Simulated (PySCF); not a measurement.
PySCF input:

```python
from pyscf import gto, scf, dft

mol = gto.M(
    atom='''
    F    -0.00000000   -0.00000000   -1.11767544
    S     0.00000000    0.00000000    0.62869244
    ''',
    basis='def2-tzvpd',
    charge=-1,
    spin=0,
    verbose=4,
)

mf = dft.RKS(mol, xc='m06l').density_fit(auxbasis='def2-universal-jkfit')
mf.grids.level = 4
mf.conv_tol = 1e-9
mf.max_cycle = 100
mf.max_memory = 1500
mf.kernel()
if not mf.converged:
    mf = mf.newton()
    mf.kernel(mf.make_rdm1())
mf.analyze()
```

**Question.** Which total energy does the run end on?

**Answer.** -498.06914 Eh (M06-L/def2-TZVPD).
